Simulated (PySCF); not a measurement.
The group X on cyclopropyl-X is varied. All species are isolated molecules in the gas phase. One relaxed conformer stands for each flexible species; it need not be the lowest. Strings in code marks are SMILES.

The four lowest singlet excitations (Tamm–Dancoff). The numbers are results of PySCF with M06-2X/def2-TZVP // B3LYP-D3(BJ)/def2-TZVP, not measurements. Excitations are Tamm–Dancoff values on a coarser integration grid. The basis has no diffuse functions, so Rydberg states are missing or too high.

```json
[
 {"state": "S1", "energy (eV)": "5.04", "wavelength (nm)": "246", "oscillator strength": "0.002"},
 {"state": "S2", "energy (eV)": "5.49", "wavelength (nm)": "226", "oscillator strength": "0.000"},
 {"state": "S3", "energy (eV)": "6.37", "wavelength (nm)": "195", "oscillator strength": "0.083"},
 {"state": "S4", "energy (eV)": "6.98", "wavelength (nm)": "178", "oscillator strength": "0.002"}
]
```

### Question
Identify which member gives these states.
A) `CNC1CC1` (C–N–C–C torsion 157°)
B) `S=CC1CC1` (S–C–C–C torsion 147°)
C) `[AlH2][CH]1CC1`
D) `NC1CC1`

### Answer
C, `[AlH2][CH]1CC1`
